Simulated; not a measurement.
Here is a job for the program.
Input:
```yaml
crystal:
  periodic: [false, false, false]
  atoms:
    - {symbol: F, position_ang: [1.71325357, -0.67410845, 0.10089376]}
    - {symbol: S, position_ang: [0.19449596, 0.33154171, 0.05171025]}
    - {symbol: F, position_ang: [-1.41601136, 1.18079348, -0.02186657]}
    - {symbol: F, position_ang: [-0.64301281, -1.09609250, -0.17095651]}
basis:
  gaussian:
    orbitals: def2-SV_P_.json
total_charge: -1
magnetization: {spin_polarized: true, initial_magnetization: 4}
correlation: {method: mp2}
```
The basis file holds def2-SV(P) in the JSON format of the Basis Set Exchange.

Question: Estimate the MP2 correlation energy that the program with MP2/def2-SV(P) returns for this input.

Answer: -0.6549 Eh

Question: Predict the number of basis functions from MP2/def2-SV(P).

Answer: 60

Question: Give the SCF-reference <S^2> at the level MP2/def2-SV(P).

Answer: 6.024

Question: Give the total energy at the level MP2/def2-SV(P).

Answer: -695.753583 Ha

A gas-phase anion may not be bound at this level; its values then depend on the basis.
